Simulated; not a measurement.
Values are calculated unless marked as measured or tabulated.
Charge is removed step by step from the 7s down level of neutral meitnerium, starting from [Rn] 5f14 6d7 7s(up 1, down 1). Code: a radial shooting solver on a logarithmic mesh with Libxc functionals. Model: scalar-relativistic Kohn-Sham, PBE, spin-polarised, spherical densities, point nucleus; open shells are filled with parallel spins first (spin-orbit coupling, left out, can overturn this in heavy ions).

removed (e)  E - E(0) (eV)  eigenvalue (eV)  E minus straight line (eV)
0                    0.000           -7.491                       0.000
0.125                0.989           -8.338                      -0.381
0.25                 2.083           -9.196                      -0.655
0.375                3.286          -10.062                      -0.822
0.5                  4.598          -10.938                      -0.880
0.625                6.019          -11.823                      -0.827
0.75                 7.552          -12.717                      -0.664
0.875                9.197          -13.619                      -0.389
1                   10.955          -14.531                       0.000

Removing the whole electron costs 10.955 eV by Delta-SCF, against 7.491 eV from minus the eigenvalue at the starting occupation. Slater's transition state (half an electron removed) gives 10.938 eV. Integrating minus the eigenvalue over the occupation (Janak's theorem) gives 10.962 eV. In this scalar-relativistic scheme the density is built from large components alone, so the theorem holds only approximately. The mean slope of the eigenvalue, de/dn, is 7.04 eV per electron.

Time and hardware: 9 timed runs behind this took 0.54 to 0.56 s of wall time each (median 0.55 s), on one thread (processor not recorded).
